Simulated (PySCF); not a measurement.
# How methods differ on the ionisation energy of Rn²⁺

Rn²⁺ [Xe] 4f14 5d10 6s2 6p4 (3P) → Rn³⁺ [Xe] 4f14 5d10 6s2 6p3 (4S), as a difference of total energies. All numbers are calculated (PySCF 2.14, scalar relativity by spin-free X2C-1e, in aug-cc-pwCVTZ-DK3 with one added diffuse shell each of s, d, f type (12s10p9d6f1g, 138 functions)). Correlated levels: valence: [Xe] 4f14 5d10 frozen. The calculations carry no spin-orbit coupling.

```csv
method,ionisation energy (eV)
UHF,27.541
MP2 (valence),28.204
SCS-MP2 (valence),28.277
CCSD (valence),28.337
CCSD(T) (valence),28.361
```

Problem. How much does correlation contribute at CCSD(T) (valence)?

Solution. 28.361 − (27.541) = 0.820 eV, measured against UHF.

Spin-orbit coupling is strong in these open shells (close to jj coupling). The scalar numbers leave it out and a first-order estimate fails, so it can dominate the gap to the real levels.

For comparison: 29.4 ± 1 eV (semi-empirical (NIST evaluation); NIST Atomic Spectra Database, ionization energies).
